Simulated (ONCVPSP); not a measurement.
Bk (Z = 97) ONCV: all-electron and pseudo phase curves

```json
{
  "Element": "berkelium",
  "Generator": "ONCVPSP 4.0.1",
  "Type": "optimised norm-conserving Vanderbilt (ONCV)",
  "Functional": "PBE",
  "Relativity": "fully relativistic",
  "Frozen core": "[Xe] 4f14 5d10",
  "Valence charge": "19",
  "Reference configuration": "5f9 6s2 6p6 (charge +2)",
  "Partial waves": "6s: rc 1.40 bohr, ncon 4, nbas 8, qcut 3.9 1/bohr, 2 projectors, debl 0.9 Ha; 6p: rc 2.35 bohr, ncon 4, nbas 7, qcut 7.1 1/bohr, 2 projectors, debl 2.3 Ha; d scattering state at 0.14 Ha: rc 1.80 bohr, ncon 4, nbas 8, qcut 5.7 1/bohr, 1 projector; 5f: rc 1.40 bohr, ncon 3, nbas 7, qcut 12.7 1/bohr, 2 projectors, debl 3 Ha",
  "Local potential": "polynomial inside 1.35 bohr (lpopt 5, dvloc0 -1 Ha)",
  "Core correction": "polynomial model core, fcfact 0.25"
}
```

Open shells are filled in proportion to 2j + 1.

In the s channel the program set the typed energies aside and used -2.508, 0.250 Ha. In the d channel the program set the typed energies aside and used 0.050 Ha (j = l + 1/2; the other j can differ).

The phase is arctan(r·R′/R) of the radial function R(r), unwrapped; energies in Ha, scanned from -4 to 5 Ha. A pole is an energy at which the radial function vanishes at the test radius. The pseudo phase is shifted by a multiple of π to meet the all-electron one at the reference energy, and phase errors are pseudo minus all-electron; the curves can meet again beyond the range given. Levels narrower than the energy grid can be missing from the lists of poles.

| channel | radius (bohr) | reference energy (Ha) | poles, all-electron | poles, pseudo | unbroken range about the reference energy with phases within 0.05 rad | phase error 1 Ha above the reference energy (rad) |
| --- | --- | --- | --- | --- | --- | --- |
| s | 1.42 | -2.51 | 0.98 | 0.98 | the whole range | -0.000 |
| p3/2 | 2.39 | -1.28 | -0.84, 4.08 | -0.84, 2.33, 4.14 | below 2.3 | -0.000 |
| p1/2 | 2.39 | -1.73 | -1.51, 3.13 | -1.51, 3.04, 4.29 | below 3.7 | -0.000 |
| d5/2 | 1.83 | 0.05 | 2.96 | 1.53, 4.23 | -0.8 to 1.1 | -0.041 |
| d3/2 | 1.83 | 0.05 | 2.67 | 1.27, 4.22 | below 0.7 | -0.097 |
| f7/2 | 1.42 | -0.62 | 0.73 | 0.73 | the whole range | +0.000 |
| f5/2 | 1.42 | -0.67 | 0.61 | 0.61 | the whole range | +0.000 |

Note: ghosts flagged at negative energy: s at -6.4 eV (a further GHOST(-) flag falls on a real empty level of the atom); GHOST(+) flagged for p3/2 at 63.9 eV, p1/2 at 108.8 eV. A true bound ghost makes a file unfit for plane-wave use.

Phases in the f7/2 channel:

| E (Ha) | all-electron | pseudo |
| --- | --- | --- |
| -3.98 | 1.180 | 1.180 |
| -3.50 | 1.126 | 1.126 |
| -3.02 | 1.046 | 1.046 |
| -2.54 | 0.915 | 0.915 |
| -2.06 | 0.666 | 0.666 |
| -1.58 | 0.133 | 0.133 |
| -1.10 | -0.647 | -0.647 |
| -0.62 | -1.132 | -1.132 |
| -0.14 | -1.365 | -1.365 |
| 0.34 | -1.496 | -1.496 |
| 0.82 | -1.585 | -1.585 |
| 1.30 | -1.655 | -1.655 |
| 1.78 | -1.720 | -1.720 |
| 2.26 | -1.786 | -1.786 |
| 2.74 | -1.863 | -1.863 |
| 3.22 | -1.963 | -1.963 |
| 3.70 | -2.110 | -2.110 |
| 4.18 | -2.356 | -2.354 |
| 4.66 | -2.789 | -2.786 |

Timing: the ONCVPSP run behind this took 7.4 s (wall time) on one thread (processor not recorded).
